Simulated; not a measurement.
Values are calculated unless marked as measured or tabulated.
Species: Th4+. Configuration: [Rn] (the NIST ground configuration).

Code: a radial shooting solver on a logarithmic mesh with Libxc functionals. Model: scalar-relativistic Kohn-Sham, LDA (Slater exchange, Perdew-Wang correlation), spin-polarised, spherical densities, point nucleus.

Energy parts (eV):
| part | energy |
|---|---|
| total | -719246.84 |
| kinetic | 839154.78 |
| electron-nucleus | -1812187.14 |
| Hartree | 265736.53 |
| exchange-correlation | -11951.00 |

Orbitals (lengths in bohr, moments of r in powers of bohr; r(90%) holds 90 % of the orbital's charge):
[
 {"orbital": "1s", "occ.": "2", "eigenvalue (eV)": "-110015.1", "<r^4>": "2.197e-07", "r(90%)": "0.0260", "<r^2>": "0.0002782"},
 {"orbital": "2s", "occ.": "2", "eigenvalue (eV)": "-20429.23", "<r^4>": "0.00003043", "r(90%)": "0.0924", "<r^2>": "0.004171"},
 {"orbital": "2p", "occ.": "6", "eigenvalue (eV)": "-17099.86", "<r^4>": "0.00002717", "r(90%)": "0.0897", "<r^2>": "0.003691"},
 {"orbital": "3s", "occ.": "2", "eigenvalue (eV)": "-5145.116", "<r^4>": "0.001077", "r(90%)": "0.224", "<r^2>": "0.02673"},
 {"orbital": "3p", "occ.": "6", "eigenvalue (eV)": "-4216.145", "<r^4>": "0.001266", "r(90%)": "0.234", "<r^2>": "0.02845"},
 {"orbital": "3d", "occ.": "10", "eigenvalue (eV)": "-3383.932", "<r^4>": "0.0009749", "r(90%)": "0.220", "<r^2>": "0.02365"},
 {"orbital": "4s", "occ.": "2", "eigenvalue (eV)": "-1317.903", "<r^4>": "0.02210", "r(90%)": "0.475", "<r^2>": "0.1242"},
 {"orbital": "4p", "occ.": "6", "eigenvalue (eV)": "-1014.259", "<r^4>": "0.03048", "r(90%)": "0.515", "<r^2>": "0.1445"},
 {"orbital": "4d", "occ.": "10", "eigenvalue (eV)": "-700.0107", "<r^4>": "0.03870", "r(90%)": "0.549", "<r^2>": "0.1583"},
 {"orbital": "4f", "occ.": "14", "eigenvalue (eV)": "-363.3202", "<r^4>": "0.04684", "r(90%)": "0.576", "<r^2>": "0.1610"},
 {"orbital": "5s", "occ.": "2", "eigenvalue (eV)": "-316.7956", "<r^4>": "0.4130", "r(90%)": "0.984", "<r^2>": "0.5422"},
 {"orbital": "5p", "occ.": "6", "eigenvalue (eV)": "-223.9235", "<r^4>": "0.6822", "r(90%)": "1.12", "<r^2>": "0.6904"},
 {"orbital": "5d", "occ.": "10", "eigenvalue (eV)": "-124.2431", "<r^4>": "1.444", "r(90%)": "1.35", "<r^2>": "0.9770"},
 {"orbital": "6s", "occ.": "2", "eigenvalue (eV)": "-78.7627", "<r^4>": "9.150", "r(90%)": "2.14", "<r^2>": "2.549"},
 {"orbital": "6p", "occ.": "6", "eigenvalue (eV)": "-55.2747", "<r^4>": "18.93", "r(90%)": "2.57", "<r^2>": "3.645"}
]

The highest occupied level is 6p at -55.275 eV. Summed over all electrons, <r^2> = 47.41 bohr^2, which gives a Langevin (diamagnetic) susceptibility term of -37.5 x 10^-6 cm^3/mol. For comparison, the ionisation energy in NIST's Atomic Spectra Database is 58 eV (theoretical). In exact Kohn-Sham theory the highest level is minus the ionisation energy, but local and semilocal functionals leave it too shallow, through self-interaction and a potential that decays too fast; potentials with the right tail come closer. The density falls to 0.001 e/bohr^3 at r = 3.49 bohr.

Beside tabulated values, note that scalar-relativistic runs lack spin-orbit coupling.

Run time: the calculation behind this took 0.42 s (wall time) on one thread (processor not recorded).
